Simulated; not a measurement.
Question: Species: Ac. Configuration: [Rn] 6d1 7s2. Method: scalar-relativistic Kohn-Sham, HCTH/407, spin-polarised, spherical densities, finite nucleus; open shells are filled with parallel spins first (spin-orbit coupling, left out, can overturn this in heavy ions); Fermi nuclear charge, rms radius 5.6697 fm; computed with a radial shooting solver on a logarithmic mesh with Libxc functionals. Some entries of the table are withheld. Estimate them.

orbital  occ.  eigenvalue (eV)  <r> (bohr)  <r^2> (bohr^2)
1s down     1        -106963.2     0.01434       0.0002875
1s up       1        -106963.2     0.01434       0.0002875
2s up       1        -19763.99     0.06022        0.004312
2s down     1        -19763.98     0.06022        0.004312
2p up       3        -16615.05     0.05562        0.003790
2p down     3        -16615.04     0.05562        0.003790
3s up       1        -4932.689      0.1553         0.02761
3s down     1        -4932.684      0.1553         0.02761
3p up       3        -4050.032      0.1587         0.02924
3p down     3        -4050.026      0.1587         0.02924
3d up       5        -3242.401      0.1441         0.02428
3d down     5        -3242.392      0.1441         0.02428
4s up       1        -1227.264      0.3377          0.1286
4s down     1        -1227.255      0.3377          0.1286
4p up       3        -938.1338      0.3622          0.1490
4p down     3        -938.1257      0.3622          0.1490
4d up       5        -633.0708      0.3768          0.1635
4d down     5        -633.0608      0.3768          0.1634
4f up       7        -304.4526      0.3778          0.1679
4f down     7        -304.4412      0.3777          0.1678
5s up       1        -264.1569      0.7133          0.5685
5s down     1        -264.1202      0.7133          0.5685
5p up       3        -176.6555      0.8029          0.7235
5p down     3        -176.6233      0.8030          0.7236
5d up       5         -81.3836      0.9569           1.041
5d down     5         -81.3632      0.9569           1.041
6s up       1         -41.0594       1.597           2.851
6s down     1         -40.9326       1.592           2.829
6p up       3              (1)       1.972             (2)
6p down     3              (3)       1.956             (4)
7s up       1          -4.1762       4.297             (5)
7s down     1          -3.6289       4.510             (6)
6d up       1          -2.5940       3.477           14.44
6d down     0          -1.9760       3.661           16.38

Answer: 
(1) 6p up eigenvalue (eV): -20.6009
(2) 6p up <r^2> (bohr^2): 4.377
(3) 6p down eigenvalue (eV): -20.2640
(4) 6p down <r^2> (bohr^2): 4.304
(5) 7s up <r^2> (bohr^2): 20.92
(6) 7s down <r^2> (bohr^2): 23.17

Run time: the calculation behind this needed 0.48 s of wall time on one thread (processor not recorded).
